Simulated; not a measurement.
C12H14Mn²⁺, that is [Mn(C5H4Me)2]+ with one electron fewer. The state is a quartet with charge 2. Geometry PBE-D4/def2-SVP, that of the charge +1 triplet; atoms count from 1.

Cartesian coordinates in Å:
```
Mn 0.0007 0.0029 -0.0018
C -0.3043 1.2340 1.8081
C -1.5001 2.0415 2.1928
C -0.0642 -0.1452 2.1321
C 1.2185 -0.5331 1.6043
C 1.7701 0.6097 0.9189
C 0.8192 1.6855 1.0342
H -1.7100 2.8496 1.4665
H -1.3011 2.5260 3.1740
H -2.4049 1.4161 2.3157
H -0.7541 -0.7962 2.6859
H 1.6928 -1.5169 1.7150
H 2.7425 0.6574 0.4115
H 0.9272 2.6876 0.5975
C 0.3034 -1.2362 -1.8064
C 1.4961 -2.0511 -2.1854
C -0.8245 -1.6800 -1.0345
C -1.7703 -0.5994 -0.9246
C -1.2113 0.5390 -1.6114
C 0.0711 0.1433 -2.1348
H 2.4006 -1.4286 -2.3234
H 1.2906 -2.5513 -3.1573
H 1.7095 -2.8479 -1.4476
H -0.9383 -2.6801 -0.5947
H -2.7439 -0.6408 -0.4192
H -1.6808 1.5247 -1.7264
H 0.7655 0.7892 -2.6891
```

Single mean-field runs in def2-TZVP are fitted with def2-universal-jkfit. The charge 2 quartet is spin-contaminated (final ⟨S²⟩ up to 3.99, 3.75 for a pure state).

(1) Estimate the Mulliken populations from the PBE0/def2-TZVP orbitals of the program.

(2) Where does the spin sit?

(3) And the Mayer bond orders between heavy atoms (over 0.3)?

## Answers

(1) 
```tsv
atom	charge (e)	spin (α − β)	d electrons
Mn1	0.18	3.75	5.38
C2	0.17	-0.08	–
C3	-0.42	0.01	–
C4	-0.08	-0.09	–
C5	-0.09	-0.07	–
C6	-0.09	-0.07	–
C7	-0.08	-0.09	–
H8	0.18	0.00	–
H9	0.23	0.00	–
H10	0.18	0.00	–
H11	0.23	0.01	–
H12	0.23	0.01	–
H13	0.23	0.01	–
H14	0.23	0.01	–
C15	0.17	-0.08	–
C16	-0.42	0.01	–
C17	-0.08	-0.09	–
C18	-0.09	-0.07	–
C19	-0.09	-0.07	–
C20	-0.08	-0.09	–
H21	0.18	0.00	–
H22	0.23	0.00	–
H23	0.18	0.00	–
H24	0.23	0.01	–
H25	0.23	0.01	–
H26	0.23	0.01	–
H27	0.23	0.01	–
```
Mulliken values depend strongly on the basis.

(2) Summed by element: Mn 3.75, C -0.79, H 0.04, of 3 unpaired in all. Largest on single atoms: Mn1 3.75, C17 -0.09, C4 -0.09.

(3) Mn1–C2 0.33 (2.21 Å); Mn1–C4 0.46 (2.14 Å); Mn1–C5 0.46 (2.09 Å); Mn1–C6 0.46 (2.08 Å); Mn1–C7 0.46 (2.14 Å); Mn1–C15 0.33 (2.21 Å); Mn1–C17 0.46 (2.14 Å); Mn1–C18 0.46 (2.09 Å); Mn1–C19 0.46 (2.09 Å); Mn1–C20 0.46 (2.14 Å); C2–C3 1.07 (1.49 Å); C2–C4 1.09 (1.44 Å); C2–C7 1.09 (1.44 Å); C4–C5 1.15 (1.44 Å); C5–C6 1.19 (1.44 Å); C6–C7 1.15 (1.44 Å); C15–C16 1.07 (1.49 Å); C15–C17 1.09 (1.44 Å); C15–C20 1.09 (1.44 Å); C17–C18 1.15 (1.44 Å); C18–C19 1.19 (1.44 Å); C19–C20 1.15 (1.44 Å).
